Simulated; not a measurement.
Cost and result for the atomization energy of C$_{2}$H$_{9}$ClSSi$_{2}$ (`C[SiH](C)S[SiH2]Cl`) (15 atoms, 14 bonds).

Cartesian coordinates in Å:
```
C -0.185 -1.046 1.818
Si -0.980 0.056 0.546
C -0.060 1.666 0.348
S -1.172 -1.009 -1.333
Si 0.660 -0.573 -2.276
Cl 2.301 -1.138 -1.159
H -0.738 -1.983 1.919
H 0.842 -1.284 1.534
H -0.170 -0.550 2.793
H -2.398 0.320 0.910
H -0.502 2.288 -0.432
H -0.108 2.219 1.292
H 0.993 1.504 0.111
H 0.684 -1.344 -3.538
H 0.834 0.874 -2.532
```

Total charge 0; spin multiplicity 1. All single points use the PBE0-D4/def2-TZVP geometry. It is one conformer, not always the lowest. Program: an electronic-structure code. All runs use 2 threads of an AMD EPYC 7R13 on a shared host and a share of an NVIDIA H100 80 GB. Times are those of one run each, without the atoms' runs, and a repeat can differ threefold. Electronic energies, without spin–orbit coupling; frozen cores. CCSD(T)/CBS adds CCSD(T) − MP2 in def2-TZVPP to the MP2 limit, and its time is that of the two runs behind it. T1 = 0.010. B3LYP takes the VWN-RPA correlation (the form of Gaussian; ORCA's B3LYP/G).

CCSD(T)/CBS is a level of theory with its own doubt, some kJ/mol a heavy atom from the limit and from the frozen cores, so smaller differences don't rank the functionals.

| level | functions | wall time | atomization (kJ/mol) | difference from CCSD(T)/CBS | per bond |
| --- | --- | --- | --- | --- | --- |
| r2SCAN-D4/def2-TZVPP (with forces) | 356 | 10 s | 5296.1 | 13.8 | 1.0 |
| PBE-D4/def2-TZVPP (with forces) | 356 | 11 s | 5304.6 | 22.3 | 1.6 |
| B2PLYP/def2-TZVPP | 356 | 11 s | 5192.3 | -90.0 | -6.4 |
| PBE0-D4/def2-TZVPP | 356 | 12 s | 5274.9 | -7.4 | -0.5 |
| ωB97X-V/def2-TZVPP | 356 | 13 s | 5306.8 | 24.5 | 1.7 |
| B3LYP-D4/def2-TZVPP (with forces) | 356 | 14 s | 5258.9 | -23.4 | -1.7 |
| ωB97M-V/def2-TZVPP (with forces) | 356 | 16 s | 5300.9 | 18.6 | 1.3 |
| MP2/def2-QZVPP | 664 | 17 s | 5271.6 | -10.7 | -0.8 |
| CCSD(T)/def2-TZVPP | 356 | 21 s | 5142.7 | -139.6 | -10.0 |
| CCSD(T)/CBS(def2) | – | 37 s | 5282.3 | 0.0 | 0.0 |

In def2-TZVPP, CCSD(T) changes the Hartree–Fock value by +1139.4 kJ/mol (the triples alone add +65.8 kJ/mol) and MP2 changes it by +1186.1 kJ/mol; breaking electron pairs costs correlation energy, which Hartree–Fock lacks. The D4 term adds +76.2 kJ/mol with B3LYP and +41.0 kJ/mol with PBE0; it sums over pairs of atoms, weighted by their polarisabilities, and B3LYP, whose exchange is more repulsive, gets the larger term. From PBE to PBE0 (25 % exact exchange), in def2-TZVPP and without D4, the atomization energy moves by −23.5 kJ/mol: exact exchange takes away binding that semilocal exchange gives to molecules.
